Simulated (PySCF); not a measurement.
# How methods differ on the ionisation energy of Rf⁸⁷⁺

Rf⁸⁷⁺ [Ne] 3s2 3p5 [3p1/2^2 3p3/2^3, M_J = 3/2] → Rf⁸⁸⁺ [Ne] 3s2 3p4 [3p1/2^2 3p3/2^2, M_J = 2], as a difference of total energies. Calculation: PySCF 2.14, in an even-tempered Gaussian basis (17 s from 39 bohr⁻², ratio 2.4; 15 p from 51 bohr⁻², ratio 2.4; 4 d from 170 bohr⁻², ratio 2.6; 4 f from 260 bohr⁻², ratio 2.6); the two-component X2C-1e Hamiltonian. Correlated levels: 1s2 frozen; the 50 highest virtual spinors dropped. "Screened" scales the spin-orbit matrix elements by Boettger's factors to mimic the two-electron term; Breit and QED terms are absent.

```tsv
method	ionisation energy (eV)
GHF (spin-free)	13686.0
GMP2 (spin-free)	13687.5
GHF (screened spin-orbit)	13200.5
GMP2 (screened spin-orbit)	13202.0
```

Breit and QED terms and the two-electron picture change are absent.

The spin-free rows relax to the high-spin LS determinant and lack the spin-orbit shift.

The labels give the starting determinants; with spin-orbit coupling the two ends relaxed to ⟨J²⟩ = 3.75, ⟨L²⟩ = 2.24, ⟨S²⟩ = 0.99 and ⟨J²⟩ = 6.00, ⟨L²⟩ = 3.50, ⟨S²⟩ = 1.53.

For comparison: 13190 ± 250 eV (theoretical estimate listed by NIST; NIST Atomic Spectra Database, ionization energies).
